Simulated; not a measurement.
Reactions of C₃H₈Si (`C=C(C)[SiH3]`).

Calculated with an electronic-structure code (gas phase, PBE0-D4/def2-TZVP geometries, no zero-point term in ΔE). CCSD(T)/CBS adds triple-zeta CCSD(T) − MP2 to the extrapolated MP2 energy (def2 sets, frozen cores). This one scheme is used for every species. Functionals use def2-TZVPP. B3LYP here is the variant with VWN-RPA as its local correlation; programs differ in this. For As, Mg outer-core shells are correlated without core-valence functions, which leaves a few kJ/mol of doubt a bond. Scalar relativity is left out up to krypton. One conformer a species, not always the lowest.

```tsv
reaction	PBE-D4 (kJ/mol)	PBE0-D4 (kJ/mol)	CCSD/CBS(def2) (kJ/mol)	B3LYP-D4 (kJ/mol)	CCSD(T)/CBS(def2) (kJ/mol)
`C=C(C)[SiH3]` + `CO[Si]O` → `CO[Si]OC` + `C=C[SiH3]`	75	77	77	67	78
`C=C(C)[SiH3]` + `NB(N)O` → `NB(N)O[SiH3]` + propene	-85	-90	-101	-101	-98
`C=C(C)[SiH3]` + `[OH][Mg][N]([SiH3])[SiH3]` → `[SiH3][O][Mg][N]([SiH3])[SiH3]` + propene	-109	-116	-131	-123	-128
`C=C(C)[SiH3]` + arsine → `[SiH3][AsH2]` + propene	-37	-37	-34	-32	-33
`C=C(C)[SiH3]` + CH₃NH₂ → `C=C([SiH3])NC` + CH₄	-16	-11	2	-12	-1
`C=C(C)[SiH3]` + `O[SiH](S)S` → `CS[SiH](O)S` + `C=C[SiH3]`	19	20	19	18	18
`C=C(C)[SiH3]` + `[OH][Mg][F]` → `[F][Mg][O][SiH3]` + propene	-108	-114	-128	-122	-125
`C=C(C)[SiH3]` + `F[SiH2]N[SiH3]` → `F[SiH2]N([SiH3])[SiH3]` + propene	-48	-52	-58	-55	-57
`C=C(C)[SiH3]` + H–F → `C=C(C)F` + SiH₄	43	47	57	42	60
`C=C(C)[SiH3]` + acetaldehyde → `C=C(C)C(C)=O` + SiH₄	-11	-11	-8	-10	-10
```

Largest T1 diagnostic: 0.014, for `CC=O`.

Wall times of runs on species here (2 to 15 atoms): PBE-D4/def2-TZVPP single point (25 runs), 0.2 to 3.6 s each on 2 to 4 threads, plus one NVIDIA H100 GPU for one of the runs; PBE0-D4/def2-TZVP vibrational analysis (22 runs), 1.2 s to 3.6 min each on 2 to 4 threads, plus one NVIDIA H100 GPU for 2 of the runs. They ran on various AMD EPYC, Arm Neoverse and Intel Xeon processors (where recorded). Some hosts and some GPUs were shared, and the program was a development build.
